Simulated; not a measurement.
Results of a calculation; reference values are marked as such.
Species: Sg15+. Configuration: [Rn] 5f5 (the NIST ground configuration).

Code: a radial shooting solver on a logarithmic mesh with Libxc functionals. Model: Dirac Kohn-Sham, PBE, spin-unpolarised, spherical densities, point nucleus; open shells are shared between the two j in proportion to 2j + 1.

Energy parts (eV):
total: -1108949.58
kinetic: 1518176.02
electron-nucleus: -2982627.11
Hartree: 372266.85
exchange-correlation: -16765.34

Orbitals (lengths in bohr, moments of r in powers of bohr):
orbital     occ.  eigenvalue (eV)      <r^2>
1s1/2          2        -166265.3  0.0001687
2s1/2          2        -33165.55   0.002427
2p1/2          2        -32089.89   0.001611
2p3/2          4        -24095.09   0.002765
3s1/2          2        -8982.674    0.01591
3p1/2          2        -8502.759    0.01408
3p3/2          4        -6592.888    0.02008
3d3/2          4        -5894.864    0.01479
3d5/2          6        -5548.271    0.01633
4s1/2          2        -2714.687    0.07186
4p1/2          2        -2491.799    0.07051
4p3/2          4        -1958.390    0.09518
4d3/2          4        -1625.025    0.09129
4d5/2          6        -1534.368    0.09847
4f5/2          6        -1096.461    0.08606
4f7/2          8        -1070.343    0.08925
5s1/2          2        -897.3109     0.2801
5p1/2          2        -801.7891     0.2938
5p3/2          4        -651.0595     0.3880
5d3/2          4        -513.6334     0.4372
5d5/2          6        -490.5565     0.4685
6s1/2          2        -362.1633      1.020
5f5/2    2.14286        -327.1628     0.6027
6p1/2          2        -324.9842      1.125
5f7/2    2.85714        -322.0056     0.6214
6p3/2          4        -282.3293      1.439

The highest occupied level is 6p3/2 at -282.33 eV. Summed over all electrons, <r^2> = 23.54 bohr^2, which gives a Langevin (diamagnetic) susceptibility term of -18.6 x 10^-6 cm^3/mol. For comparison, the ionisation energy in NIST's Atomic Spectra Database is 339 eV (theoretical). In exact Kohn-Sham theory the highest level is minus the ionisation energy, but local and semilocal functionals leave it too shallow, through self-interaction and a potential that decays too fast; potentials with the right tail come closer. The density falls to 0.001 e/bohr^3 at r = 2.28 bohr.

Beside tabulated values, note that spin-unpolarised runs miss the spin-polarisation part of the exchange energy of open shells.

Timing: the run behind this took 0.28 s of wall time on one thread (processor not recorded).
